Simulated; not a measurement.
Consider the ligand exchange at the Si–N bond: `N[Si]F` + dimethylamine → `CN(C)[Si]F` + NH₃.

Program: an electronic-structure code. Geometries: PBE0-D4/def2-TZVP. ΔE: electronic, gas phase. CCSD(T)/CBS is the MP2 limit (def2-TZVPP, def2-QZVPP) plus CCSD(T) − MP2 in def2-TZVPP, frozen cores. This one scheme is used for every species. Functionals use def2-TZVPP. Each species was taken in one conformer, which may not be the lowest.

`N[Si]F`:

Z-matrix (Å, degrees):
```
N
Si 1 1.702
H 1 1.008 2 122.2
H 1 1.010 2 125.0 3 180.0
F 2 1.622 1 98.5 3 -180.0
```

`CNC`:

```xyz
10

C     0.193    1.079    0.508
N    -0.488    0.245   -0.454
C     0.037   -1.100   -0.499
H    -0.275    2.065    0.545
H     1.233    1.219    0.197
H     0.209    0.664    1.531
H    -1.478    0.220   -0.248
H     1.068   -1.077   -0.864
H    -0.545   -1.705   -1.197
H     0.046   -1.611    0.479
```

`CN(C)[Si]F`:

```xyz
11

C     0.084   -1.333   -0.420
N     0.336   -0.020    0.132
C    -0.773    0.896   -0.014
Si    1.853    0.280    0.860
F     1.653    1.830    1.307
H     0.958   -1.974   -0.277
H    -0.127   -1.277   -1.494
H    -0.773   -1.810    0.070
H    -1.024    1.038   -1.072
H    -0.521    1.863    0.418
H    -1.666    0.508    0.490
```

NH₃:

Z-matrix (Å, degrees):
```
N
H 1 1.013
H 1 1.013 2 107.1
H 1 1.013 2 107.1 3 -114.5
```

CCSD(T)/CBS gives -0.14 eV.

**Question.** Another level gave -0.14 eV. Which?
A. BHLYP/def2-TZVPP
B. CCSD(T)/def2-TZVPP
C. HF/def2-TZVPP
D. PBE/def2-TZVPP

**Answer.** B. CCSD(T)/def2-TZVPP -0.14, PBE -0.10, BHLYP -0.02, HF/def2-TZVPP 0.05 eV.

**Question.** What do rigid-rotor, harmonic-oscillator terms from PBE0-D4/def2-TZVP frequencies (298.15 K, 1 bar) make of the CCSD(T)/CBS value? (Best estimate.)

**Answer.** The calculation gave: ΔZPE = -0.03 eV, ΔH = -0.14 eV, ΔS = -19 J/(mol·K), ΔG = -0.08 eV.

Largest T1 diagnostic among the species: 0.014.

Leaving LDA and LC-ωPBE aside and taking each functional with its dispersion term where it has one, the values, not all of them listed here, spread over 0.08 eV, from revPBE-D4 to ωB97X-V. LDA lies −0.07 eV from PBE without D4. The D4 term adds −0.09 eV with B3LYP and −0.05 eV with PBE0; it sums over pairs of atoms, weighted by their polarisabilities, and B3LYP, whose exchange is more repulsive, gets the larger term. In def2-TZVPP, CCSD(T) changes the Hartree–Fock value by −0.19 eV (the triples alone add −0.04 eV) and MP2 changes it by −0.23 eV.

B3LYP here is the variant with VWN-RPA as its local correlation; programs differ in this.

CCSD(T)/CBS has its own doubt, a few kJ/mol and more with outer-core shells, so smaller differences from it don't rank the levels.

Wall-clock times of runs on species here (4 to 11 atoms): revPBE-D4/def2-TZVPP single point (4 runs), 0.56 to 1.4 s each on 2 to 4 threads; PBE0-D4/def2-TZVPP single point (4 runs), 0.46 to 1.8 s each on 2 to 4 threads; wB97X-V/def2-TZVPP single point (4 runs), 1.9 to 4.9 s each on 2 to 4 threads; PBE0-D4/def2-TZVP relaxation (4 runs), 2.4 to 12 s each on 2 to 4 threads; CCSD(T)/def2-TZVPP single point (4 runs), 1.6 to 57 s each on 2 to 4 threads; CCSD(T)/def2-QZVPP single point (2 runs), 10 s to 3.8 min each on 2 threads. They ran on AMD EPYC 7R13 or AMD EPYC 9R45 (where recorded). Some hosts were shared, and the program was a development build.
